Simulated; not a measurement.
Problem. Successive ionisation energies (eV) of one element, from differences of total energies of ions in their ground configurations, starting at charge 88: 28421, 28839, 29244, 29807, 30233, 30646, 31226. Method: non-relativistic Kohn-Sham, TPSS, spin-polarised, spherical densities, point nucleus; open shells are filled with parallel spins first (spin-orbit coupling, left out, can overturn this in heavy ions); meta-GGA in the generalised Kohn-Sham scheme; relativity is left out, which matters for an element this heavy; computed with a radial shooting solver on a logarithmic mesh with Libxc functionals. Which element is it?

Solution. Californium (Z = 98). The first species listed is Cf88+ in [Ne], the last Cf94+ in [He] 2s2.

Cost: 8 timed runs behind this took 0.05 to 0.06 s of wall time each (median 0.06 s), on one thread (processor not recorded).
